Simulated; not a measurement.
Results of a calculation; reference values are marked as such.
Au II, 78 electrons, occupied as [Xe] 4f14 5d10 (the NIST ground configuration). Level of theory: scalar-relativistic Kohn-Sham, PBE, spin-polarised, spherical densities, point nucleus (a radial shooting solver on a logarithmic mesh with Libxc functionals).

Radial electron density D(r) = 4 pi r^2 rho(r):

```
   r/bohr * D(r) (the largest magnitude, 148, reaches the edge; | marks zero)
 0.002011 |         *
 0.002322 |           *
 0.002682 |              *
 0.003097 |                 *
 0.003577 |                    *
 0.004131 |                       *
 0.004771 |                          *
  0.00551 |                              *
 0.006313 |                                 *
  0.00729 |                                    *
 0.008419 |                                      *
 0.009723 |                                       *
  0.01123 |                                        *
  0.01297 |                                       *
  0.01498 |                                      *
   0.0173 |                                     *
  0.01998 |                                   *
  0.02307 |                                   *
  0.02664 |                                     *
  0.03077 |                                        *
  0.03554 |                                             *
  0.04104 |                                                  *
   0.0474 |                                                     *
  0.05474 |                                                      *
  0.06321 |                                                   *
  0.07301 |                                               *
  0.08431 |                                           *
  0.09737 |                                          *
   0.1125 |                                             *
   0.1299 |                                                 *
     0.15 |                                                  *
   0.1732 |                                              *
      0.2 |                                     *
    0.231 |                              *
   0.2668 |                           *
   0.3081 |                             *
   0.3559 |                                *
    0.411 |                               *
   0.4746 |                          *
   0.5481 |                   *
    0.628 |             *
   0.7253 |         *
   0.8376 |        *
   0.9673 |       *
    1.117 |      *
     1.29 |    *
     1.49 |   *
    1.721 | *
    1.987 | *
    2.295 |*
    2.651 *
    3.061 *
    3.535 *
    4.083 *
    4.715 *
    5.445 *
```

D(r) has 4 maxima, at r = 0.0112, 0.0522, 0.144, 0.376 bohr, and minima at 0.0218, 0.0928, 0.267 bohr, inside which lie 1.89, 10.98, 30.06 electrons.

The calculation behind this took 0.23 s on one thread (processor not recorded).
